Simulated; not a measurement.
Consider the homolysis of the B–N bond: `CB(C)N=C=O` → `C[B]C`• + `[N]=C=O`•.

Computed with an electronic-structure code on PBE0-D4/def2-TZVP structures; ΔE is electronic, products minus reactants. CCSD(T)/CBS adds triple-zeta CCSD(T) − MP2 to the extrapolated MP2 energy (def2 sets, frozen cores). This one scheme is used for every species. DFT in def2-TZVPP. Open shells (•) are unrestricted, without spin–orbit coupling. One conformer a species, not always the lowest.

| species | revPBE energy (Eh) |
| --- | --- |
| `CB(C)N=C=O` | -272.85032 |
| `C[B]C`• | -104.60897 |
| `[N]=C=O`• | -168.03560 |

Question: Work out ΔE.

Answer: ΔE = (-104.60897) + (-168.03560) − (-272.85032) = 0.20575 Eh = +5.60 eV. CCSD(T)/CBS gives +6.12 eV.

Largest T1 diagnostic among the species: 0.026.

The D4 term adds +0.11 eV with B3LYP and +0.06 eV with PBE0; it sums over pairs of atoms, weighted by their polarisabilities, and B3LYP, whose exchange is more repulsive, gets the larger term. From PBE to PBE0 (25 % exact exchange), in def2-TZVPP and without D4, ΔE moves by +0.04 eV. Leaving LDA and LC-ωPBE aside and taking each functional with its dispersion term where it has one, the values, not all of them listed here, spread over 0.39 eV, from revPBE-D4 to PBE-QIDH. LDA lies +0.89 eV from PBE without D4, its usual overbinding.

B3LYP here is the variant with VWN-RPA as its local correlation; programs differ in this.

Wall-clock times of runs on species here (3 to 12 atoms): revPBE-D4/def2-TZVPP single point (3 runs), 1.8 to 4.4 s each; PBE0-D4/def2-TZVP vibrational analysis (3 runs), 13 s to 2.4 min each. They ran on 2 to 4 threads of Arm Neoverse V2 (where recorded). Some hosts were shared, so the times are rough. The program was a development build.
